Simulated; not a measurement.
Reaction (substitution at a C–Si bond): `C=C[SiH](N)CC` + `BN=CO` → `B/N=C\OCC` + `C=C[SiH2]N`

Gas-phase electronic energies from the program, PBE0-D4/def2-TZVP geometries. CCSD(T)/CBS adds triple-zeta CCSD(T) − MP2 to the extrapolated MP2 energy (def2 sets, frozen cores). Functionals use def2-TZVPP. One conformer a species, not always the lowest.

`C=C[SiH](N)CC`:

Cartesian coordinates in Å:
```
C 0.123 -2.390 -1.043
C -0.501 -1.457 -0.328
Si 0.401 -0.175 0.690
N 2.112 -0.351 0.672
C -0.040 1.539 0.074
C -1.540 1.812 0.012
H 1.209 -2.454 -1.060
H -0.409 -3.128 -1.637
H -1.591 -1.451 -0.348
H -0.037 -0.336 2.107
H 2.649 -0.119 -0.148
H 2.562 -1.073 1.210
H 0.457 2.262 0.729
H 0.408 1.669 -0.919
H -2.042 1.138 -0.686
H -1.750 2.834 -0.314
H -2.011 1.679 0.990
```

`BN=CO`:

Cartesian coordinates in Å:
```
B -0.431 1.433 -0.396
N 0.138 0.232 -0.097
C 0.691 -0.844 0.163
O 0.073 -1.946 0.620
H -0.839 1.627 -1.506
H -0.523 2.266 0.461
H 1.760 -1.020 0.049
H -0.869 -1.748 0.706
```

`B/N=C\OCC`:

Cartesian coordinates in Å:
```
B 3.352 0.503 0.083
N 2.077 0.308 -0.342
C 0.899 0.129 -0.672
O -0.091 -0.012 0.225
C -1.392 -0.215 -0.324
C -2.362 -0.344 0.819
H 4.061 -0.447 0.267
H 3.749 1.622 0.251
H 0.583 0.073 -1.719
H -1.654 0.633 -0.966
H -1.390 -1.123 -0.939
H -3.372 -0.501 0.434
H -2.098 -1.189 1.456
H -2.361 0.561 1.429
```

`C=C[SiH2]N`:

Cartesian coordinates in Å:
```
C -0.863 -1.518 0.339
C 0.091 -0.799 0.923
Si 0.742 0.798 0.213
N 0.011 1.282 -1.261
H -1.236 -2.447 0.759
H -1.315 -1.199 -0.597
H 0.509 -1.166 1.861
H 2.203 0.645 -0.029
H 0.522 1.880 1.211
H -0.910 1.684 -1.284
H 0.247 0.841 -2.134
```

| level | ΔE (kJ/mol) |
| --- | --- |
| ωB97M-V | 79.8 |
| CCSD/def2-TZVPP | 76.6 |

**Question.** What does CCSD(T)/CBS give? (Best estimate.)

**Answer.** Computed: +80.4 kJ/mol. The listed levels differ from it by -0.6, -3.8 kJ/mol.

Largest T1 diagnostic among the species: 0.015.

The D4 term adds +7.5 kJ/mol with B3LYP and +4.3 kJ/mol with PBE0; it sums over pairs of atoms, weighted by their polarisabilities, and B3LYP, whose exchange is more repulsive, gets the larger term. In def2-TZVPP, CCSD(T) changes the Hartree–Fock value by +15.8 kJ/mol (the triples alone add +1.1 kJ/mol) and MP2 changes it by +22.8 kJ/mol.

B3LYP here is the variant with VWN-RPA as its local correlation; programs differ in this.

CCSD(T)/CBS has its own doubt, a few kJ/mol and more with outer-core shells, so smaller differences from it don't rank the levels.

Wall times of runs on species here (8 to 17 atoms): PBE0-D4/def2-TZVPP single point (4 runs), 2.3 to 6.5 s each on 2 to 4 threads, plus one NVIDIA H100 GPU for one of the runs; wB97M-V/def2-TZVPP single point (4 runs), 4.7 to 27 s each on 2 to 4 threads, plus one NVIDIA H100 GPU for one of the runs; PBE0-D4/def2-TZVP relaxation (4 runs), 19 s to 2.2 min each on 2 to 4 threads, plus one NVIDIA H100 GPU for one of the runs; PBE0-D4/def2-TZVP vibrational analysis (2 runs), 2 to 5.3 min each on 2 threads. They ran on various AMD EPYC, Arm Neoverse and Intel Xeon processors (where recorded). Some hosts and some GPUs were shared with other jobs. The program was a development build.
